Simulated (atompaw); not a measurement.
## How hard is this Zr (Z = 40) PAW (atompaw) potential?

```json
{
 "Element": "Zr",
 "Generator": "atompaw 4.2.0.5",
 "Type": "PAW",
 "Functional": "LDA (PW92)",
 "Relativity": "scalar-relativistic",
 "Frozen core": "[Kr]",
 "Valence charge": "4",
 "Reference configuration": "4d2.5 5s1.5 5p0",
 "Partial waves": "5s (bound): rc 2.90 bohr; 5s channel at 2.15 Ry: rc 3.00 bohr; 5p (bound, empty): rc 3.00 bohr; 5p channel at 1.85 Ry: rc 3.00 bohr; 4d (bound): rc 3.00 bohr; 4d channel at 3.25 Ry: rc 3.00 bohr",
 "Local potential": "bessel scheme, radius 2.40 bohr",
 "Core correction": "smooth core density matched at 2.90 bohr",
 "Augmentation charge": "sinc compensation charge, radius 2.90 bohr; PAW radius 3.00 bohr; waves and projectors: custom rrkj gramschmidtortho"
}
```

The pseudo-atom Hamiltonian at the reference potential is diagonalised in spherical Bessel functions j_l(qr) that vanish at 20 bohr, with q² up to the cutoff. All-electron valence levels (Ry): 5s -0.3151, 5p -0.1025, 4d -0.2244.

Q: How do the lowest levels (Ry) of each channel move with the cutoff, and are there ghosts?

A:

| cutoff (Ry) | s #1 | p #1 | d #1 | f #1 | Σ f·Δε (mRy) |
| --- | --- | --- | --- | --- | --- |
| 8 | -0.3150 | -0.1024 | -0.2151 | 0.1019 | 23.4 |
| 10 | -0.3151 | -0.1025 | -0.2234 | 0.1019 | 2.5 |
| 12 | -0.3151 | -0.1025 | -0.2242 | 0.1019 | 0.6 |
| 15 | -0.3151 | -0.1025 | -0.2242 | 0.1019 | 0.5 |
| 18 | -0.3151 | -0.1025 | -0.2243 | 0.1019 | 0.1 |
| 400 | -0.3151 | -0.1025 | -0.2244 | 0.1019 | 0.0 |

Result: no extra level below or beside the all-electron valence levels (s, p, d, f tested); 10 mRy is reached at 10 Ry and 1 mRy at 12 Ry.

Time and hardware: the atompaw run behind this took 7.2 s (wall time) on one thread (processor not recorded).
